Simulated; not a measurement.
`NB(S)Br` + `C[O][GeH]([CH3])[SiH3]` → `COB(N)Br` + `[CH3][GeH]([SiH3])[SH]`  (redistribution)

Isolated molecules relaxed with PBE0-D4/def2-TZVP; ΔE leaves out vibrations. CCSD(T)/CBS adds triple-zeta CCSD(T) − MP2 to the extrapolated MP2 energy (def2 sets, frozen cores). DFT in def2-TZVPP. B3LYP here is the variant with VWN-RPA as its local correlation; programs differ in this. For Br, Ge outer-core shells are correlated without core-valence functions, which leaves a few kJ/mol of doubt a bond. Scalar relativity is left out up to krypton. Each species was taken in one conformer, which may not be the lowest.

Q: Is it downhill or uphill in electronic energy at CCSD(T)/CBS, and by how much? (Best estimate.)

A: The calculation gave: Downhill: ΔE = -84.0 kJ/mol.

Q: What do these levels give: r2SCAN-D4, B3LYP-D4, ωB97X-V, ωB97M-V, B2PLYP, PBE, PBE0, B3LYP, CCSD/def2-TZVPP, CCSD(T)/def2-TZVPP, HF/def2-QZVPP, SCS-MP2/def2-QZVPP? (Estimate.)

A: the program gave: r2SCAN-D4 -84.1, B3LYP-D4 -86.2, ωB97X-V -82.6, ωB97M-V -87.2, B2PLYP -84.4, PBE -81.1, PBE0 -86.2, B3LYP -86.5, CCSD/def2-TZVPP -84.9, CCSD(T)/def2-TZVPP -82.6, HF/def2-QZVPP -94.8, SCS-MP2/def2-QZVPP -82.2 kJ/mol.

Largest T1 diagnostic among the species: 0.012.

From PBE to PBE0 (25 % exact exchange), in def2-TZVPP and without D4, ΔE moves by −5.2 kJ/mol. In def2-TZVPP, CCSD(T) changes the Hartree–Fock value by +12.2 kJ/mol (the triples alone add +2.3 kJ/mol) and MP2 changes it by +12.5 kJ/mol.

Wall times of runs on species here (7 to 15 atoms): PBE0-D4/def2-TZVPP single point (4 runs), 3.9 to 13 s each on 2 to 4 threads; PBE0-D4/def2-TZVP vibrational analysis, 4.6 min on one NVIDIA H100 GPU, with 2 threads. They ran on AMD EPYC 7R13 or AMD EPYC 7R43 (where recorded). Some hosts and some GPUs were shared, so the times are rough. The program was a development build.
